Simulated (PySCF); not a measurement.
## Computed properties of Al(F)2(Cl)(OH2) (AlClF2H2O), SMILES O.[F][Al]([F])[Cl] (of its parts, which are bonded in the computed structure), neutral, multiplicity 1

Al(F)2(Cl)(OH2) (AlClF2H2O), SMILES O.[Al]([F])([Cl])[F] (of its parts, which are bonded in the computed structure), neutral, multiplicity 1. Coordinates come from a PBE0-D3(BJ)/def2-SVP optimisation. One conformer was computed; it need not be the lowest. All values are computed for the isolated molecule unless a solvent is named; none is compared with measurement here.

**Structure.** The optimised structure has Cs symmetry. All 15 harmonic modes at PBE0-D3(BJ)/def2-SVP (PySCF) are real, so it is a minimum.

**Vibrations.** The strongest infrared lines (harmonic, unscaled, degenerate partners summed) lie at 498 cm⁻¹ (276 km/mol, O 42 %, Al 27 %, H 19 %, Cl 10 %), 3886 cm⁻¹ (223 km/mol, H 93 %), 810 cm⁻¹ (194 km/mol, F 51 %, Al 44 %). The softest mode is at 117 cm⁻¹ and the zero-point energy is 20.5 kcal/mol.

**Electronic structure.** PBE0/def2-TZVP (PySCF) places the frontier levels at -9.01 and -0.83 eV, a gap of 8.18 eV, and gives a dipole moment of 5.08 D and a mean polarisability of 37.2 bohr³.

**Excitations.** TDA-CAM-B3LYP/def2-SVPD (PySCF) has S1 at 7.45 eV (166 nm, f = 0.033, weak); the most intense of the 10 singlets computed lies at 8.96 eV (f = 0.15). T1 (TDA) is at 7.26 eV, 0.19 eV under S1. No vertical singlet excitation falls in the visible range (under 3.1 eV).

**NMR.** GIAO shifts at B3LYP/pcSseg-1 (PySCF) (non-relativistic, atoms alike by connectivity averaged): ¹H at 3.7 ppm against TMS; ¹⁹F at -195.6 ppm against CFCl3. Without spin–orbit terms, shifts of atoms bonded to Cl or Br come out too high.
